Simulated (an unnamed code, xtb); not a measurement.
**C5H8BN: 8 structures ranked**

8 gas-phase structures of C5H8BN, from a drawn sample of its isomers (lower ones may exist). Each was relaxed with GFN2-xTB:

A. `Bc1ccc(C)[nH]1`, a singlet
B. `Bc1ccn(C)c1`, a singlet
C. `Bc1c[nH]c(C)c1`, a singlet
D. `Bn1cccc1C`, a singlet
E. `Bc1c[nH]cc1C`, a singlet
F. `Bc1cc(C)c[nH]1`, a singlet
G. `Bn1ccc(C)c1`, a singlet
H. `Bc1cccn1C`, a singlet

Q: Make a reasoned guess at their ranking by r2SCAN-D4/def2-SVP single-point energy.

A: Calculated order at r2SCAN-D4/def2-SVP: D (0.0), G (0.5), A (9.5), F (11.8), C (14.7), E (15.6), H (17.7), B (21.8) kcal/mol. Less than 1 kcal/mol parts D and G; C and E, so the order within those pairs means little.

Energies above the lowest of each column, in kcal/mol; the last columns are at B3LYP-D3(BJ)/def2-SVP geometries and were run for some of them only (a dash: not run or not comparable):

| structure | GFN2-xTB | HF/STO-3G | r2SCAN-D4/def2-SVP | B3LYP-D3(BJ)/def2-SVP | CCSD(T)/def2-SVP + ΔMP2/def2-TZVPP |
| --- | --- | --- | --- | --- | --- |
| D | 0.3 | 0.0 | 0.0 | 0.0 | 0.0 |
| G | 0.0 | 0.6 | 0.5 | 0.5 | 0.5 |
| A | 18.2 | 22.1 | 9.5 | 11.2 | 13.5 |
| F | 19.6 | 24.5 | 11.8 | 13.4 | 15.5 |
| C | 22.6 | 25.2 | 14.7 | – | – |
| E | 23.5 | 27.1 | 15.6 | – | – |
| H | 19.1 | 27.5 | 17.7 | – | – |
| B | 22.2 | 29.5 | 21.8 | – | – |

Every level run on D puts it lowest or level with the lowest. Some further structures that were screened fall inside this span and aren't listed. Flexible structures stand in one conformer each, not always the lowest. Frequencies (GFN2-xTB) were run for A, D, F, G alone. ΔMP2 is the change of the MP2 energy from the smaller to the larger basis.

Over these structures GFN2-xTB departs from r2SCAN-D4/def2-SVP by 3.8 kcal/mol on average once a common shift is removed. The r2SCAN-D4/def2-SVP energy: about 2.2 s on a shared host (unnamed code).

Hardware used for the timed runs behind this: 2 threads of Intel Xeon Platinum 8488C (Sapphire Rapids). The machines were shared, and the unnamed code was a development build.
